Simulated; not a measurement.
Q: All-electron atom: No3+ in [Rn] 5f13. Method: scalar-relativistic Kohn-Sham, LDA (Slater exchange, Perdew-Wang correlation), spin-polarised, spherical densities, point nucleus; open shells are filled with parallel spins first (spin-orbit coupling, left out, can overturn this in heavy ions); computed with a radial shooting solver on a logarithmic mesh with Libxc functionals. Some entries of the table are withheld. Estimate them.

| orbital | occ. | eigenvalue (eV) | <r^2> (bohr^2) |
|---|---|---|---|
| 1s down | 1 | -150397.6 | 0.0001916 |
| 1s up | 1 | -150397.6 | 0.0001916 |
| 2s up | 1 | -29326.69 | 0.002826 |
| 2s down | 1 | -29326.68 | 0.002826 |
| 2p up | 3 | -23280.71 | 0.002708 |
| 2p down | 3 | -23280.70 | 0.002708 |
| 3s up | 1 | -7658.696 | 0.01819 |
| 3s down | 1 | -7658.540 | 0.01819 |
| 3p up | 3 | -6021.566 | 0.02053 |
| 3p down | 3 | -6021.400 | 0.02053 |
| 3d up | 5 | -4839.438 | 0.01728 |
| 3d down | 5 | -4839.301 | 0.01728 |
| 4s up | 1 | -2083.080 | 0.08224 |
| 4s down | 1 | -2082.964 | 0.08224 |
| 4p up | 3 | -1551.706 | 0.09955 |
| 4p down | 3 | -1551.599 | 0.09955 |
| 4d up | 5 | -1101.531 | 0.1075 |
| 4d down | 5 | -1101.412 | 0.1074 |
| 4f up | 7 | -651.8128 | 0.1006 |
| 4f down | 7 | -651.6494 | 0.1006 |
| 5s up | 1 | -506.6023 | 0.3311 |
| 5s down | 1 | -506.1418 | 0.3310 |
| 5p up | 3 | -334.7271 | 0.4326 |
| 5p down | 3 | -334.1672 | 0.4323 |
| 5d up | 5 | -178.7872 | (1) |
| 5d down | 5 | -178.1697 | (2) |
| 6s up | 1 | -95.1164 | 1.579 |
| 6s down | 1 | -94.6206 | 1.583 |
| 6p up | 3 | -55.1650 | 2.540 |
| 6p down | 3 | -54.8245 | 2.552 |
| 5f up | 7 | (3) | 1.222 |
| 5f down | 6 | (4) | 1.232 |

A: 
(1) 5d up <r^2> (bohr^2): 0.5802
(2) 5d down <r^2> (bohr^2): 0.5801
(3) 5f up eigenvalue (eV): -37.2333
(4) 5f down eigenvalue (eV): -36.6592

The calculation behind this took 0.32 s on one thread (processor not recorded).
